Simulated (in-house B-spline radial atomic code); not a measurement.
**KLI/ALDAx excitations of Ac II (Ac+)**

Method: KLI/ALDAx. Computed with a B-spline radial code for spherical atoms: linear response of the closed shell [Rn] 7s2 with the adiabatic LDA exchange kernel on the exchange-only KLI potential; scalar-relativistic (spin-free one-electron X2C), finite nucleus, no spin-orbit coupling, no double excitations, S, P, D and F terms only; shells from n = 5 respond.

Spin-orbit coupling is strong here, so these LS terms don't match observed levels.

The program warns: unstable towards triplet excitations of multipole 2.

Command:
```bash
python run_td.py task.json out
```
Settings (radii: box in bohr, nucleus in fm):
```
Z                        89
electrons                88
configuration            [Rn] 7s2
hamiltonian              x2c
method                   kli
box_radius               41.61
rms_radius               5.66974
intervals                108
```

Time taken, with all properties: 2 s on 1 thread of Intel(R) Xeon(R) Platinum 8488C (Sapphire Rapids), on a shared host.

The lowest states, in the order of their Tamm-Dancoff energies; the method's threshold (minus the highest occupied level) is 10.704 eV. Labels give the largest channel, * marks a mixed state, and oscillator strengths are full-response dipole values. Measured ¹D terms are left out, since they can mix with doubly excited terms. Semilocal kernels can invert the small singlet-triplet splittings of Rydberg terms. Energies in eV:

```tsv
state	full response	Tamm-Dancoff	oscillator strength	measured (J-weighted term)
7s → 6d 3D	imaginary	0.656	-	0.765
7s → 6d 1D	1.623	1.686	-	-
7s → 7p 3P	2.436	2.569	-	3.027
7s → 5f 3F	2.972	3.000	-	-
7s → 5f 1F	3.272	3.273	-	3.705
7s → 7p 1P	4.028	4.191	2.22	-
7s → 8s 3S	5.448	5.463	-	-
7s → 8s 1S	5.888	5.903	-	-
7s → 7d 3D	6.150	6.163	-	-
7s → 7d 1D	?	?	-	-
7s → 8p 3P	6.655	6.667	-	-
7s → 8p 1P	6.911	6.946	0.0715	-
7s → 6f 3F	?	?	-	-
7s → 6f 1F	7.199	7.202	-	-
7s → 9s 3S	7.704	7.708	-	-
7s → 9s 1S	7.847	7.853	-	-
```

**Question.** Where does 7s → 6f 3F lie?

**Answer.** At 7.067 eV in full response, 7.081 eV in Tamm-Dancoff.

**Question.** Where does 7s → 7d 1D lie?

**Answer.** At 6.291 eV in full response, 6.294 eV in Tamm-Dancoff.

**Question.** How large is the singlet-triplet splitting of 7s → 6d (D terms) in Tamm-Dancoff?

**Answer.** 1.03 eV, from the unrounded values.
